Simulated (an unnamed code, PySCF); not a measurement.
This unnamed-code input computes a BLYP/def2-TZVPD energy:

Unnamed-code input:
```yaml
crystal:
  periodic: [false, false, false]
  atoms:
    - {symbol: Al, position_ang: [0.16058900, -0.13388543, 0.12686886]}
    - {symbol: C, position_ang: [1.81456051, -0.03616531, -0.84181887]}
    - {symbol: H, position_ang: [2.59234160, -0.61296388, -0.33775750]}
    - {symbol: H, position_ang: [2.17174867, 0.99389077, -0.92711551]}
    - {symbol: H, position_ang: [1.71289995, -0.43551091, -1.85476638]}
    - {symbol: C, position_ang: [-0.79727111, -0.81196395, 1.64549996]}
    - {symbol: H, position_ang: [-1.64511756, -1.43295094, 1.34316572]}
    - {symbol: H, position_ang: [-1.18626884, -0.00354927, 2.27081659]}
    - {symbol: H, position_ang: [-0.14621873, -1.42640506, 2.27024856]}
    - {symbol: O, position_ang: [-1.09573565, 0.91353108, -0.86565535]}
    - {symbol: H, position_ang: [-0.90078373, 1.38609555, -1.69025210]}
    - {symbol: H, position_ang: [-2.02410954, 1.05243137, -0.62047814]}
basis:
  gaussian:
    orbitals: def2-TZVPD
hamiltonian:
  xc: {name: BLYP}
total_charge: 1
output: {forces: true}
```

Q: Write an input for the same energy in PySCF and say what it gives.

A: 
```python
from pyscf import gto, scf, dft

mol = gto.M(
    atom='''
    Al    0.16058900   -0.13388543    0.12686886
    C     1.81456051   -0.03616531   -0.84181887
    H     2.59234160   -0.61296388   -0.33775750
    H     2.17174867    0.99389077   -0.92711551
    H     1.71289995   -0.43551091   -1.85476638
    C    -0.79727111   -0.81196395    1.64549996
    H    -1.64511756   -1.43295094    1.34316572
    H    -1.18626884   -0.00354927    2.27081659
    H    -0.14621873   -1.42640506    2.27024856
    O    -1.09573565    0.91353108   -0.86565535
    H    -0.90078373    1.38609555   -1.69025210
    H    -2.02410954    1.05243137   -0.62047814
    ''',
    basis='def2-tzvpd',
    charge=1,
    spin=0,
    verbose=4,
)

mf = dft.RKS(mol, xc='blyp').density_fit(auxbasis='def2-universal-jkfit')
mf.grids.level = 3
mf.conv_tol = 1e-9
mf.max_cycle = 100
mf.max_memory = 1500
mf.kernel()
if not mf.converged:
    mf = mf.newton()
    mf.kernel(mf.make_rdm1())
mf.analyze()
```
It gives -398.49127 Eh, and the unnamed code -398.49111 Eh, a difference of 0.16 mEh, from the treatment of integrals and grids.

It need not be the lowest isomer of its formula.
